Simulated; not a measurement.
Gas-phase electronic energies from the program, PBE0-D4/def2-TZVP geometries. CBS: MP2 limit from def2 TZ/QZ plus the TZ coupled-cluster correction, frozen cores. Functionals use def2-TZVPP. For Ge outer-core shells are correlated without core-valence functions, which leaves a few kJ/mol of doubt a bond. Scalar relativity is left out up to krypton. One conformer a species, not always the lowest.

Reaction (ligand exchange at a Ge–C bond): `CN[CH2][GeH3]` + `CC#CO` → `CC#C[O][GeH3]` + `CNC`

`CN[CH2][GeH3]`:

Z-matrix (Å, degrees):
```
C
N 1 1.447
H 1 1.094 2 109.4
H 1 1.103 2 113.7 3 -120.3
H 1 1.092 2 109.8 3 118.0
C 2 1.447 1 113.2 3 65.6
H 2 1.012 1 109.8 3 -170.9
Ge 6 1.964 2 110.7 1 -179.3
H 6 1.104 2 113.9 1 56.9
H 6 1.095 2 108.9 1 -61.7
H 8 1.542 6 109.0 2 -52.4
H 8 1.540 6 110.3 2 -171.6
H 8 1.536 6 110.7 2 67.1
```

`CC#CO`:

Cartesian coordinates in Å:
```
C -0.538 0.556 1.173
C 0.070 0.057 -0.048
C 0.570 -0.356 -1.057
O 1.160 -0.733 -2.162
H -1.586 0.254 1.244
H -0.021 0.185 2.062
H -0.508 1.648 1.201
H 0.854 -1.612 -2.414
```

`CC#C[O][GeH3]`:

```xyz
11

C     0.006    0.564    2.458
C     0.034    0.610    1.006
C     0.059    0.670   -0.195
O     0.086    0.754   -1.487
Ge   -0.025   -0.801   -2.419
H    -0.744    1.250    2.862
H    -0.239   -0.439    2.817
H     0.974    0.840    2.886
H    -1.360   -1.456   -2.045
H     0.033   -0.332   -3.874
H     1.176   -1.660   -2.009
```

`CNC`:

Cartesian coordinates in Å:
```
C 0.437 0.906 0.670
N -0.662 0.258 -0.008
C -0.242 -0.881 -0.792
H 0.062 1.722 1.292
H 1.116 1.340 -0.070
H 1.033 0.230 1.307
H -1.360 -0.028 0.666
H 0.401 -0.542 -1.610
H -1.111 -1.369 -1.237
H 0.325 -1.636 -0.219
```

```csv
level,ΔE (kJ/mol)
PBE0-D4,-53.9
SCS-MP2/def2-QZVPP,-64.0
```

**Question.** What does CCSD(T)/CBS give? (An estimate is asked.)

**Answer.** The calculation gave: -55.2 kJ/mol. The listed levels differ from it by 1.3, -8.8 kJ/mol.

Largest T1 diagnostic among the species: 0.012.

In def2-TZVPP, CCSD(T) changes the Hartree–Fock value by +18.5 kJ/mol (the triples alone add +0.9 kJ/mol) and MP2 changes it by +16.6 kJ/mol.

CCSD(T)/CBS has its own doubt, a few kJ/mol and more with outer-core shells, so smaller differences from it don't rank the levels.

Wall-clock times of runs on species here (8 to 13 atoms): PBE0-D4/def2-TZVPP single point (4 runs), 1.5 to 4.1 s each on 2 to 4 threads; PBE0-D4/def2-TZVP relaxation (4 runs), 12 to 31 s each on 2 to 4 threads; MP2/def2-QZVPP single point (4 runs), 11 to 37 s each on 2 to 4 threads; PBE0-D4/def2-TZVP vibrational analysis (2 runs), 55 to 67 s each on 2 threads; CCSD(T)/def2-TZVPP single point (4 runs), 24 s to 5.4 min each on 2 to 4 threads. They ran on Arm Neoverse V1 or Intel Xeon Platinum 8488C (where recorded). Some hosts were shared, and the program was a development build.
